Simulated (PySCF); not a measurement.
**Match the barriers**

Saddle point of CH6AlFS, closed shell (CH₄AlF ([CH3][AlH][F]) + H₂S → CH₄AlFS ([CH3][Al]([F])[SH]) + H₂; bonds formed: H2–H5; dative contacts that become bonds: Al1–S6; bonds broken: Al1–H2, H5–S6), PBE0-D4/def2-TZVP structure:

Al1  (-0.065, -0.407, 0.353)
H2  (-1.390, -1.045, -0.499)
C3  (1.509, -0.048, -0.714)
F4  (-0.042, -1.059, 1.877)
H5  (-1.783, 0.049, -0.238)
S6  (-1.587, 1.458, 0.439)
H7  (1.246, 0.424, -1.664)
H8  (2.054, -0.969, -0.940)
H9  (2.193, 0.620, -0.184)
H10  (-2.133, 0.977, 1.570)
(Å)

Computed with PySCF 2.14 with density fitting (its default auxiliary sets; JK sets also for MP2 and CCSD(T)) (basis: def2-TZVPP, with def2-QZVPP for the basis limit); correlated methods freeze the cores. Extrapolation: Hartree–Fock as exp(−7.88 √X), correlation as X^−2.97. Four methods, as single points on the PBE0-D4 structures, gave these electronic barriers from the start structure: 0.219, 0.505, 0.778, 1.140 eV.

Task: The methods were, in alphabetical order, BHLYP-D4, HF, PBE0-D4, SPW92. Which gave which? (Judge from chemistry; the calculation decides.)

Result: By the calculation: SPW92 0.219; PBE0-D4 0.505; BHLYP-D4 0.778; HF 1.140 eV. For comparison, CCSD(T) at an estimated basis limit (MP2 extrapolated from triple and quadruple zeta, plus CCSD(T) − MP2 in triple zeta) gives 0.667 eV.

The T1 diagnostic stays at or below 0.012.

Exchanges of this kind with a chalcogen hydride build sulfide and selenide films.

Labels in which every atom is bracketed show which atoms are joined, not bond orders.

For scale, one of the runs: CCSD(T)/def2-TZVPP, 230 basis functions, launched by `OMP_NUM_THREADS=4 python run.py`. The run took 17 min on 4 CPU threads of an Intel Xeon (shared host), with 3.9 GiB of host memory at its peak.
